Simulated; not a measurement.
Molecule: trichloro(trichlorogermylmethyl)silane, CH$_{2}$Cl$_{6}$GeSi, charge 0, multiplicity 1. 
Geometry from a B3LYP-D3(BJ)/def2-TZVP optimisation:
```xyz
11

Cl     1.5200    -1.4566     2.0625
Si     1.7745    -0.3644     0.3593
Cl     3.5569    -0.8884    -0.4974
Cl     1.8225     1.6214     0.8216
C      0.4090    -0.7272    -0.8439
Ge    -1.3282     0.0960    -0.5148
Cl    -2.8504    -1.0377    -1.5287
Cl    -1.3674     2.0965    -1.2929
Cl    -1.8436     0.1700     1.5659
H      0.7092    -0.3900    -1.8380
H      0.2491    -1.8061    -0.8846
```

Total electronic energies in hartree. Cores are frozen in the correlated levels unless marked. Spin-orbit coupling is left out. Frozen are the shells of the preceding noble gas and the d and f shells that filled before the atom's block. Non-relativistic. CBS(X,Y): correlation extrapolated as X^-3; Hartree-Fock from the larger set. [CCSD(T)-MP2]/basis is that difference in the basis named.

| level | program | energy (Eh) |
|---|---|---|
| BLYP/def2-TZVPD | unnamed code | -5167.44518 |
| B3LYP-D4/def2-TZVPD | unnamed code + dftd4 | -5167.62295 |
| PBE0-D3(BJ)/def2-TZVP | unnamed code + dftd3 | -5166.13189 |
| BHLYP-D3(BJ)/def2-TZVPD | unnamed code + dftd3 | -5167.43544 |
| MP2/def2-SVPD | unnamed code | -5160.64821 |
| MP2/def2-TZVPPD | unnamed code | -5162.30277 |
| SCS-MP2/STO-3G | unnamed code | -5103.94113 |
| SCS-MP2/def2-SVPD | unnamed code | -5160.60447 |
| RI-MP2/CBS(def2-TZVPPD,def2-QZVPPD)+[CCSD(T)-MP2]/def2-TZVPPD | unnamed code | -5162.8403 |

Totals of different functionals don't rank their quality; only differences between species are comparable.
